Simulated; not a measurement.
**Nudged elastic band run: AlCl3H3InO**

Input file:

```yaml
crystal:
  periodic: [false, false, false]
  atoms:
    - { symbol: In, position_ang: [0.241938, -0.185668, 0.394434] }
    - { symbol: Cl, position_ang: [-0.685255, 1.138134, 2.075102] }
    - { symbol: Cl, position_ang: [2.30026, 0.308772, -0.582534] }
    - { symbol: Cl, position_ang: [-1.450364, -1.046618, -1.262294] }
    - { symbol: O, position_ang: [0.092996, -2.259626, 0.888909] }
    - { symbol: Al, position_ang: [-1.066596, -3.161544, -0.230904] }
    - { symbol: H, position_ang: [-0.299706, -4.062031, -1.266221] }
    - { symbol: H, position_ang: [-2.380433, -3.59348, 0.516619] }
    - { symbol: H, position_ang: [0.53476, -2.67434, 1.61819] }
basis:
  gaussian: { orbitals: def2-SVP }
hamiltonian:
  xc: hf
neb:
  order_check: false
  images: 7
  f_tol: 0.03
  max_iterations: 60
  final_atoms:
    - { symbol: In, position_ang: [-0.0334429, -0.32530685, -0.36835005] }
    - { symbol: Cl, position_ang: [0.21096739, -0.15064814, 2.52402882] }
    - { symbol: Cl, position_ang: [2.11733199, 0.25405172, -1.08081532] }
    - { symbol: Cl, position_ang: [-1.81454038, 1.12605162, -0.80404145] }
    - { symbol: O, position_ang: [-0.40744565, -2.1829862, 0.16011782] }
    - { symbol: Al, position_ang: [-0.78986319, -3.80076309, -0.13330153] }
    - { symbol: H, position_ang: [-0.89596275, -4.76945488, 1.10849207] }
    - { symbol: H, position_ang: [-1.02613572, -4.29655784, -1.61326601] }
    - { symbol: H, position_ang: [-0.07330878, -1.39078734, 2.35843665] }
  initial_path:
    images:
      - { positions_ang: [[0.241938, -0.185668, 0.394434], [-0.685255, 1.138134, 2.075102], [2.30026, 0.308772, -0.582534], [-1.450364, -1.046618, -1.262294], [0.092996, -2.259626, 0.888909], [-1.066596, -3.161544, -0.230904], [-0.299706, -4.062031, -1.266221], [-2.380433, -3.59348, 0.516619], [0.53476, -2.67434, 1.61819]] }
      - { positions_ang: [[0.18356577, -0.13902858, 0.30030053], [-0.53828267, 0.8512747, 2.25779504], [2.26674476, 0.23296487, -0.71716905], [-1.60196309, -0.78367597, -1.26705895], [0.08904608, -2.23792575, 0.85047848], [-0.97693333, -3.25711442, -0.19435171], [-0.21270021, -4.27150131, -1.00835969], [-2.32343287, -3.54240631, 0.22413249], [0.40155554, -2.38898823, 1.70553386]] }
      - { positions_ang: [[0.12519355, -0.09238916, 0.20616705], [-0.39131033, 0.56441539, 2.44048808], [2.23322953, 0.15715773, -0.85180409], [-1.75356218, -0.52073393, -1.2718239], [0.08509616, -2.2162255, 0.81204796], [-0.88727065, -3.35268485, -0.15779942], [-0.12569442, -4.48097162, -0.75049838], [-2.26643273, -3.49133262, -0.06835402], [0.26835108, -2.10363645, 1.79287772]] }
      - { positions_ang: [[0.06682132, -0.04574973, 0.11203358], [-0.244338, 0.27755609, 2.62318112], [2.19971429, 0.0813506, -0.98643914], [-1.90516128, -0.2577919, -1.27658886], [0.08114624, -2.19452525, 0.77361744], [-0.79760798, -3.44825527, -0.12124712], [-0.03868862, -4.69044193, -0.49263707], [-2.2094326, -3.44025893, -0.36084052], [0.13514662, -1.81828468, 1.88022158]] }
      - { positions_ang: [[0.00844909, 0.00088969, 0.01790011], [-0.09736566, -0.00930321, 2.80587416], [2.16619905, 0.00554347, -1.12107419], [-2.05676037, 0.00515013, -1.28135381], [0.07719632, -2.172825, 0.73518691], [-0.7079453, -3.54382569, -0.08469483], [0.04831717, -4.89991224, -0.23477576], [-2.15243246, -3.38918524, -0.65332703], [0.00194216, -1.5329329, 1.96756544]] }
      - { positions_ang: [[-0.00202391, -0.08065944, -0.07866243], [-0.0202824, -0.04463944, 2.73541283], [2.15398229, 0.06767053, -1.11100947], [-1.99620537, 0.2853755, -1.16202572], [-0.04396417, -2.1753653, 0.59141964], [-0.72842477, -3.60806004, -0.09684651], [-0.18775281, -4.8672979, 0.1010412], [-1.87085828, -3.61602839, -0.89331178], [-0.01687057, -1.49739651, 2.06528324]] }
      - { positions_ang: [[-0.01249691, -0.16220858, -0.17522497], [0.05680086, -0.07997568, 2.66495149], [2.14176552, 0.1297976, -1.10094476], [-1.93565037, 0.56560088, -1.04269763], [-0.16512466, -2.1779056, 0.44765237], [-0.74890425, -3.67229439, -0.10899818], [-0.42382279, -4.83468356, 0.43685815], [-1.58928409, -3.84287154, -1.13329652], [-0.03568331, -1.46186012, 2.16300105]] }
      - { positions_ang: [[-0.0229699, -0.24375771, -0.27178751], [0.13388413, -0.11531191, 2.59449015], [2.12954875, 0.19192466, -1.09088004], [-1.87509537, 0.84582625, -0.92336954], [-0.28628516, -2.1804459, 0.30388509], [-0.76938372, -3.73652874, -0.12114985], [-0.65989277, -4.80206922, 0.77267511], [-1.30770991, -4.06971469, -1.37328126], [-0.05449605, -1.42632373, 2.26071885]] }
      - { positions_ang: [[-0.0334429, -0.32530685, -0.36835005], [0.21096739, -0.15064814, 2.52402882], [2.11733199, 0.25405172, -1.08081532], [-1.81454038, 1.12605162, -0.80404145], [-0.40744565, -2.1829862, 0.16011782], [-0.78986319, -3.80076309, -0.13330153], [-0.89596275, -4.76945488, 1.10849207], [-1.02613572, -4.29655784, -1.61326601], [-0.07330878, -1.39078734, 2.35843665]] }
```

Launched with:

```bash
$ dft run input.yaml --threads 2 --pin off --max-ram 3072MiB --backend cpu --events-out ev --progress --plain --runs-dir out
```

Output, in part (warnings, iteration lines):

```
NEB end point (image 0): max|allowed force component| = 2.659e-2 eV/Å (the criterion of neb.relax_end_points is 1.000e-2)
NEB end point (image 8): max|allowed force component| = 2.130e-2 eV/Å (the criterion of neb.relax_end_points is 1.000e-2)
NEB iter   1: max|band force component| = 5.409e0 eV/Å  barrier→ = 4.2549 eV  barrier← = 2.1158 eV  Δτ_max = 0.2000 Å  (271 SCF iters)
NEB iter   2: max|band force component| = 2.825e0 eV/Å  barrier→ = 2.6099 eV  barrier← = 0.4708 eV  Δτ_max = 0.2000 Å  (223 SCF iters)
NEB iter   3: max|band force component| = 4.756e0 eV/Å  barrier→ = 2.3415 eV  barrier← = 0.2023 eV  Δτ_max = 0.1004 Å  (211 SCF iters)
NEB iter   4: max|band force component| = 1.495e0 eV/Å  barrier→ = 2.2985 eV  barrier← = 0.1594 eV  Δτ_max = 0.2000 Å  (207 SCF iters)
NEB iter   5: max|band force component| = 5.629e0 eV/Å  barrier→ = 2.2716 eV  barrier← = 0.1325 eV  Δτ_max = 0.1002 Å  (221 SCF iters)
NEB iter   6: max|band force component| = 1.973e0 eV/Å  barrier→ = 2.2710 eV  barrier← = 0.1319 eV  Δτ_max = 0.1973 Å  (206 SCF iters)
NEB iter   7: max|band force component| = 1.358e0 eV/Å  barrier→ = 2.2652 eV  barrier← = 0.1261 eV  Δτ_max = 0.2000 Å  (225 SCF iters)
NEB iter   8: max|band force component| = 1.108e0 eV/Å  barrier→ = 2.2707 eV  barrier← = 0.1316 eV  Δτ_max = 0.1984 Å  (234 SCF iters)
NEB iter   9: max|band force component| = 3.771e0 eV/Å  barrier→ = 2.4750 eV  barrier← = 0.3359 eV  Δτ_max = 0.1011 Å  (228 SCF iters)
NEB iter  10: max|band force component| = 8.392e-1 eV/Å  barrier→ = 2.2496 eV  barrier← = 0.1105 eV  Δτ_max = 0.2000 Å  (217 SCF iters)
NEB iter  11: max|band force component| = 2.898e0 eV/Å  barrier→ = 2.4117 eV  barrier← = 0.2726 eV  Δτ_max = 0.1000 Å  (224 SCF iters)
NEB iter  12: max|band force component| = 4.853e-1 eV/Å  barrier→ = 2.2598 eV  barrier← = 0.1207 eV  CI = image 6  Δτ_max = 0.1981 Å  (211 SCF iters)
NEB iter  13: max|band force component| = 7.124e-1 eV/Å  barrier→ = 2.2923 eV  barrier← = 0.1532 eV  CI = image 7  Δτ_max = 0.1002 Å  (219 SCF iters)
NEB iter  14: max|band force component| = 4.134e-1 eV/Å  barrier→ = 2.2256 eV  barrier← = 0.0865 eV  CI = image 6  Δτ_max = 0.1821 Å  (220 SCF iters)
NEB iter  15: max|band force component| = 8.344e-1 eV/Å  barrier→ = 2.2676 eV  barrier← = 0.1285 eV  CI = image 6  Δτ_max = 0.0923 Å  (216 SCF iters)
NEB iter  16: max|band force component| = 6.503e-1 eV/Å  barrier→ = 2.2550 eV  barrier← = 0.1159 eV  CI = image 6  Δτ_max = 0.1784 Å  (217 SCF iters)
NEB iter  17: max|band force component| = 5.218e-1 eV/Å  barrier→ = 2.2604 eV  barrier← = 0.1213 eV  CI = image 6  Δτ_max = 0.1838 Å  (205 SCF iters)
NEB iter  18: max|band force component| = 1.708e-1 eV/Å  barrier→ = 2.2582 eV  barrier← = 0.1191 eV  CI = image 6  Δτ_max = 0.1993 Å  (211 SCF iters)
NEB iter  19: max|band force component| = 3.178e-1 eV/Å  barrier→ = 2.2779 eV  barrier← = 0.1388 eV  CI = image 6  Δτ_max = 0.0999 Å  (204 SCF iters)
NEB iter  20: max|band force component| = 2.737e-1 eV/Å  barrier→ = 2.2734 eV  barrier← = 0.1343 eV  CI = image 6  Δτ_max = 0.0999 Å  (201 SCF iters)
NEB iter  21: max|band force component| = 2.870e-1 eV/Å  barrier→ = 2.2797 eV  barrier← = 0.1406 eV  CI = image 6  Δτ_max = 0.0999 Å  (216 SCF iters)
NEB iter  22: max|band force component| = 2.765e-1 eV/Å  barrier→ = 2.2793 eV  barrier← = 0.1402 eV  CI = image 6  Δτ_max = 0.1000 Å  (211 SCF iters)
NEB iter  23: max|band force component| = 2.496e-1 eV/Å  barrier→ = 2.2723 eV  barrier← = 0.1332 eV  CI = image 6  Δτ_max = 0.1000 Å  (211 SCF iters)
NEB iter  24: max|band force component| = 2.390e-1 eV/Å  barrier→ = 2.2622 eV  barrier← = 0.1231 eV  CI = image 6  Δτ_max = 0.0509 Å  (207 SCF iters)
NEB iter  25: max|band force component| = 2.177e-1 eV/Å  barrier→ = 2.2578 eV  barrier← = 0.1187 eV  CI = image 6  Δτ_max = 0.0500 Å  (215 SCF iters)
NEB iter  26: max|band force component| = 2.276e-1 eV/Å  barrier→ = 2.2546 eV  barrier← = 0.1155 eV  CI = image 6  Δτ_max = 0.0501 Å  (214 SCF iters)
NEB iter  27: max|band force component| = 1.848e-1 eV/Å  barrier→ = 2.2486 eV  barrier← = 0.1095 eV  CI = image 6  Δτ_max = 0.0501 Å  (214 SCF iters)
NEB iter  28: max|band force component| = 2.384e-1 eV/Å  barrier→ = 2.2438 eV  barrier← = 0.1047 eV  CI = image 6  Δτ_max = 0.1001 Å  (215 SCF iters)
NEB iter  29: max|band force component| = 3.541e-1 eV/Å  barrier→ = 2.2351 eV  barrier← = 0.0959 eV  CI = image 6  Δτ_max = 0.1000 Å  (209 SCF iters)
NEB iter  30: max|band force component| = 3.249e-1 eV/Å  barrier→ = 2.2239 eV  barrier← = 0.0848 eV  CI = image 6  Δτ_max = 0.2000 Å  (207 SCF iters)
NEB iter  31: max|band force component| = 2.987e-1 eV/Å  barrier→ = 2.2166 eV  barrier← = 0.0775 eV  CI = image 7  Δτ_max = 0.1997 Å  (206 SCF iters)
NEB iter  32: max|band force component| = 3.693e-1 eV/Å  barrier→ = 2.2204 eV  barrier← = 0.0813 eV  CI = image 7  Δτ_max = 0.1003 Å  (205 SCF iters)
NEB iter  33: max|band force component| = 3.356e-1 eV/Å  barrier→ = 2.2241 eV  barrier← = 0.0850 eV  CI = image 7  Δτ_max = 0.1003 Å  (210 SCF iters)
NEB iter  34: max|band force component| = 2.445e-1 eV/Å  barrier→ = 2.2252 eV  barrier← = 0.0861 eV  CI = image 7  Δτ_max = 0.1004 Å  (209 SCF iters)
NEB iter  35: max|band force component| = 1.803e-1 eV/Å  barrier→ = 2.2263 eV  barrier← = 0.0872 eV  CI = image 7  Δτ_max = 0.1003 Å  (210 SCF iters)
NEB iter  36: max|band force component| = 1.465e-1 eV/Å  barrier→ = 2.2272 eV  barrier← = 0.0881 eV  CI = image 7  Δτ_max = 0.1002 Å  (208 SCF iters)
NEB iter  37: max|band force component| = 1.688e-1 eV/Å  barrier→ = 2.2276 eV  barrier← = 0.0885 eV  CI = image 7  Δτ_max = 0.0501 Å  (201 SCF iters)
NEB iter  38: max|band force component| = 1.699e-1 eV/Å  barrier→ = 2.2279 eV  barrier← = 0.0888 eV  CI = image 7  Δτ_max = 0.0500 Å  (201 SCF iters)
NEB iter  39: max|band force component| = 1.561e-1 eV/Å  barrier→ = 2.2282 eV  barrier← = 0.0891 eV  CI = image 7  Δτ_max = 0.0500 Å  (202 SCF iters)
NEB iter  40: max|band force component| = 1.414e-1 eV/Å  barrier→ = 2.2285 eV  barrier← = 0.0894 eV  CI = image 7  Δτ_max = 0.0500 Å  (195 SCF iters)
NEB iter  41: max|band force component| = 1.524e-1 eV/Å  barrier→ = 2.2288 eV  barrier← = 0.0897 eV  CI = image 7  Δτ_max = 0.0250 Å  (195 SCF iters)
NEB iter  42: max|band force component| = 1.422e-1 eV/Å  barrier→ = 2.2290 eV  barrier← = 0.0899 eV  CI = image 7  Δτ_max = 0.0251 Å  (185 SCF iters)
NEB iter  43: max|band force component| = 1.031e-1 eV/Å  barrier→ = 2.2291 eV  barrier← = 0.0900 eV  CI = image 7  Δτ_max = 0.0250 Å  (186 SCF iters)
NEB iter  44: max|band force component| = 7.583e-2 eV/Å  barrier→ = 2.2291 eV  barrier← = 0.0900 eV  CI = image 7  Δτ_max = 0.0250 Å  (197 SCF iters)
NEB iter  45: max|band force component| = 1.016e-1 eV/Å  barrier→ = 2.2291 eV  barrier← = 0.0900 eV  CI = image 7  Δτ_max = 0.0125 Å  (194 SCF iters)
NEB iter  46: max|band force component| = 6.941e-2 eV/Å  barrier→ = 2.2291 eV  barrier← = 0.0900 eV  CI = image 7  Δτ_max = 0.0125 Å  (185 SCF iters)
NEB iter  47: max|band force component| = 6.786e-2 eV/Å  barrier→ = 2.2290 eV  barrier← = 0.0899 eV  CI = image 7  Δτ_max = 0.0125 Å  (177 SCF iters)
NEB iter  48: max|band force component| = 7.194e-2 eV/Å  barrier→ = 2.2290 eV  barrier← = 0.0899 eV  CI = image 7  Δτ_max = 0.0250 Å  (177 SCF iters)
NEB iter  49: max|band force component| = 7.238e-2 eV/Å  barrier→ = 2.2290 eV  barrier← = 0.0899 eV  CI = image 7  Δτ_max = 0.0501 Å  (197 SCF iters)
NEB iter  50: max|band force component| = 7.003e-2 eV/Å  barrier→ = 2.2290 eV  barrier← = 0.0899 eV  CI = image 7  Δτ_max = 0.0500 Å  (193 SCF iters)
NEB iter  51: max|band force component| = 6.695e-2 eV/Å  barrier→ = 2.2290 eV  barrier← = 0.0899 eV  CI = image 7  Δτ_max = 0.0501 Å  (194 SCF iters)
NEB iter  52: max|band force component| = 7.319e-2 eV/Å  barrier→ = 2.2290 eV  barrier← = 0.0899 eV  CI = image 7  Δτ_max = 0.0250 Å  (194 SCF iters)
NEB iter  53: max|band force component| = 7.114e-2 eV/Å  barrier→ = 2.2290 eV  barrier← = 0.0899 eV  CI = image 7  Δτ_max = 0.0250 Å  (195 SCF iters)
NEB iter  54: max|band force component| = 7.925e-2 eV/Å  barrier→ = 2.2290 eV  barrier← = 0.0899 eV  CI = image 7  Δτ_max = 0.0125 Å  (191 SCF iters)
NEB iter  55: max|band force component| = 7.289e-2 eV/Å  barrier→ = 2.2290 eV  barrier← = 0.0899 eV  CI = image 7  Δτ_max = 0.0125 Å  (189 SCF iters)
NEB iter  56: max|band force component| = 7.183e-2 eV/Å  barrier→ = 2.2290 eV  barrier← = 0.0899 eV  CI = image 7  Δτ_max = 0.0125 Å  (189 SCF iters)
NEB iter  57: max|band force component| = 7.551e-2 eV/Å  barrier→ = 2.2290 eV  barrier← = 0.0899 eV  CI = image 7  Δτ_max = 0.0125 Å  (192 SCF iters)
NEB iter  58: max|band force component| = 7.705e-2 eV/Å  barrier→ = 2.2290 eV  barrier← = 0.0899 eV  CI = image 7  Δτ_max = 0.0125 Å  (190 SCF iters)
NEB iter  59: max|band force component| = 7.658e-2 eV/Å  barrier→ = 2.2290 eV  barrier← = 0.0899 eV  CI = image 7  Δτ_max = 0.0250 Å  (190 SCF iters)
NEB iter  60: max|band force component| = 8.616e-2 eV/Å  barrier→ = 2.2290 eV  barrier← = 0.0899 eV  CI = image 7  Δτ_max = 0.0501 Å  (201 SCF iters)
Error: NEB band did not converge after 60 iterations: max|band force component| = 8.62e-2 eV/Å (threshold 3.0e-2); raise `neb.max_iterations` in a new run, which can start from the last band evaluated (`neb.initial_path`, with `crystal.atoms` and `neb.final_atoms` set to its first and last images), …
```

It did not converge within its limit. The band didn't meet its force threshold, so its energies are provisional: the largest band force was still 0.09 eV/Å, and over the last iterations the top stayed at 2.23 eV. Neighbouring images lie up to 2.6 Å apart, so the band is torn or far too coarse. The orbitals stay closed-shell, which can raise the energy where a bond breaks towards radicals; this wasn't checked here.

Final band (atoms are numbered from 1 in the order of the input):

```
image  path coordinate (Å)  energy (eV)  In1–Cl2 (Å)  Cl4–Al6 (Å)  O5–H9 (Å)
    0                 0.00         0.00         2.33         2.38       0.95
    1                 2.45         0.53         2.35         3.86       0.95
    2                 4.91         0.55         2.36         3.92       0.95
    3                 7.36         0.48         2.35         4.71       0.95
    4                 9.82         0.68         2.35         4.40       0.95
    5                12.28         0.47         2.36         3.58       0.95
    6                14.73         2.14         2.91         5.08       2.38
    7                17.18         2.23         2.91         5.12       2.54
    8                19.80         2.14         2.91         5.08       2.36
```

Run time: 13 min on 2 threads of Intel(R) Xeon(R) 6975P-C (Granite Rapids) (shared host), peak memory 0.4 GiB.
